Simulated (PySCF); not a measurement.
Al2(mu-Me)2(Me)4 (C6H18Al2), SMILES [CH3][Al]([CH3])[CH3].[CH3][Al]([CH3])[CH3] (of the two monomers; the molecule is their bridged dimer), neutral, multiplicity 1.

The structure is a stationary point at PBE-D3(BJ)/def2-SVP. The isomer is the one that the SMILES or the coordinates give; other isomers of the formula were not compared.

Method: C-PCM-ωB97X/def2-SVP (PySCF).

The values are the electrostatic part of the solvation free energy, E(continuum) − E(gas) at the gas-phase geometry, in a cavity of scaled van der Waals radii (PySCF's table); cavitation and dispersion terms are not included. A continuum can't describe solvent molecules that bind to the metal. In vacuum the orbital gap is 12.66 eV. The dipole moment in vacuum is 0.19 D.

| solvent | ε | ΔG(elec) (kcal/mol) | dipole (D) | gap (eV) |
|---|---|---|---|---|
| water | 78.36 | -3.3 | 0.20 | 12.79 |
| 2-propanol | 19.26 | -3.2 | 0.20 | 12.79 |
| 1-octanol | 9.86 | -3.0 | 0.20 | 12.78 |
